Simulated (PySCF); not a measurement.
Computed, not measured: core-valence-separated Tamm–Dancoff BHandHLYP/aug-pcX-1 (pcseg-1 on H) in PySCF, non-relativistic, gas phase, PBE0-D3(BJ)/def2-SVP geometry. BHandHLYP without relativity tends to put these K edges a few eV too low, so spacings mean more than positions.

Main lines of an unknown, eV (oscillator strength): C K: 282.6 (0.055), 282.7 (0.058), 285.4 (0.009), 285.5 (0.067), 285.7 (0.031). Listed: the first five lines at most of each edge with a tenth or more of its strongest line's intensity; roots within 0.03 eV on the same or equivalent atoms are summed. Only the lowest roots were sought, and the top ones are left out.

Question: Which candidate gives them?
A. `C[C@@]12C=C[C@H]3[C@@H]1[C@H]32`
B. `Cc1ccccc1`
C. `C1[C@H]2[C@@H]3[C@H]2[C@H]2[C@@H]3[C@H]21`
D. `C1=CC=CCC=C1`

Answer: A. 

- `C[C@@]12C=C[C@H]3[C@@H]1[C@H]32`: C K: 282.6 (0.055), 282.7 (0.058), 285.4 (0.009), 285.5 (0.067), 285.7 (0.031). First C line listed at 282.6 eV, hole on the alkene CH carbon (1s→π*).
- `Cc1ccccc1`: C K: 283.0 (0.037), 283.0 (0.086), 283.1 (0.030), 283.1 (0.118), 283.2 (0.097). First C line listed at 283.0 eV, hole on the aromatic CH carbon (1s→π*).
- `C1[C@H]2[C@@H]3[C@H]2[C@@H]2[C@H]1[C@H]32`: C K: 285.6 (0.013), 285.8 (0.021), 285.8 (0.068), 286.1 (0.021), 286.2 (0.110). First C line listed at 285.6 eV, hole on the ring CH2 carbon.
- `C1=CC=CCC=C1`: C K: 282.4 (0.121), 282.6 (0.103), 282.9 (0.112), 285.1 (0.021), 285.7 (0.026). First C line listed at 282.4 eV, hole on the alkene CH carbon.

One conformer each; other structures than these candidates weren't tested.

Timing: 4 timed runs behind this (inputs of 15 atoms) took 39 to 80 s of wall time each, on one thread (processor not recorded).
